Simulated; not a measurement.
Ar, configuration [Ar].

All-electron calculation, Dirac Kohn-Sham, PW91, spin-unpolarised, spherical densities, point nucleus. Program: a radial shooting solver on a logarithmic mesh with Libxc functionals.

Energy parts (eV):
part                      energy
total                 -14406.404
kinetic                14492.829
electron-nucleus      -34381.471
Hartree                 6326.454
exchange-correlation    -844.216

Orbitals (lengths in bohr, moments of r in powers of bohr; <r^-3> diverges for s and p1/2; r(90%) holds 90 % of the orbital's charge):
| orbital | occ. | eigenvalue (eV) | r(90%) | <r^4> | <r^-3> | small-component weight |
|---|---|---|---|---|---|---|
| 1s1/2 | 2 | -3121.087 | 0.153 | 0.0002522 | - | 4.12e-03 |
| 2s1/2 | 2 | -297.0549 | 0.647 | 0.07435 | - | 6.61e-04 |
| 2p1/2 | 2 | -231.5729 | 0.622 | 0.06492 | - | 6.40e-04 |
| 2p3/2 | 4 | -229.3354 | 0.625 | 0.06637 | 125.4 | 6.35e-04 |
| 3s1/2 | 2 | -24.3337 | 2.14 | 9.068 | - | 1.09e-04 |
| 3p1/2 | 2 | -10.4450 | 2.63 | 21.89 | - | 8.16e-05 |
| 3p3/2 | 4 | -10.2682 | 2.65 | 22.51 | 9.986 | 8.08e-05 |

The highest occupied level is 3p3/2 at -10.268 eV. For comparison, the ionisation energy in NIST's Atomic Spectra Database is 15.760 eV (measured). In exact Kohn-Sham theory the highest level is minus the ionisation energy, but local and semilocal functionals leave it too shallow, through self-interaction and a potential that decays too fast; potentials with the right tail come closer. The density falls to 0.001 e/bohr^3 at r = 3.74 bohr.

The run behind this took 0.06 s on one thread (processor not recorded).
